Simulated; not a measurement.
Og I, 118 electrons, occupied as [Rn] 5f14 6d10 7s2 7p6 (a chosen configuration; the ground configuration is not known). All-electron calculation, Dirac Kohn-Sham, PBE, spin-unpolarised, spherical densities, finite nucleus; Fermi nuclear charge, rms radius 6.14 fm (estimated from 0.836 A^(1/3) + 0.57 fm). Program: a radial shooting solver on a logarithmic mesh with Libxc functionals. Some entries of the table are withheld. Estimate them.

orbital,occ.,eigenvalue (hartree),<r^2> (bohr^2),<1/r> (bohr^-1)
1s1/2,2,-8141.926,0.0001158,214.9
2s1/2,2,-1700.465,0.001625,58.90
2p1/2,2,-1668.028,0.001007,60.82
2p3/2,4,-1125.071,0.002154,30.64
3s1/2,2,-461.7756,0.01091,20.23
3p1/2,2,-443.6588,0.009370,20.58
3p3/2,4,-311.1359,0.01536,12.58
3d3/2,4,-280.5377,0.01116,12.47
3d5/2,6,-259.6026,0.01265,11.44
4s1/2,2,-135.9150,0.04907,8.507
4p1/2,2,-126.5131,0.04700,8.520
4p3/2,4,-88.07724,0.07065,5.822
4d3/2,4,-73.00096,(1),5.654
4d5/2,6,-67.20099,(2),5.281
4f5/2,6,(3),0.06123,5.076
4f7/2,8,(4),0.06403,4.938
5s1/2,2,-37.53802,0.1863,3.933
5p1/2,2,-33.13260,0.1904,3.859
5p3/2,4,-21.69581,0.2804,2.818
5d3/2,4,-15.16299,0.3086,2.622
5d5/2,6,-13.61546,0.3382,2.468
6s1/2,2,-8.01658,0.7231,1.801
6p1/2,2,-6.28279,0.7974,1.703
5f5/2,6,(5),0.4236,2.139
5f7/2,8,(6),0.4434,2.083
6p3/2,4,-3.54908,1.243,1.262
6d3/2,4,-1.43938,1.802,1.038
6d5/2,6,-1.18405,2.046,0.9671
7s1/2,2,-0.99179,3.656,0.7322
7p1/2,2,-0.53766,4.938,0.6270
7p3/2,4,-0.20190,10.15,0.4246

Answer. 
(1) 4d3/2 <r^2> (bohr^2): 0.06639
(2) 4d5/2 <r^2> (bohr^2): 0.07288
(3) 4f5/2 eigenvalue (hartree): -47.50885
(4) 4f7/2 eigenvalue (hartree): -45.77320
(5) 5f5/2 eigenvalue (hartree): -5.77365
(6) 5f7/2 eigenvalue (hartree): -5.41385

Timing: the calculation behind this took 0.27 s of wall time on one thread (processor not recorded).
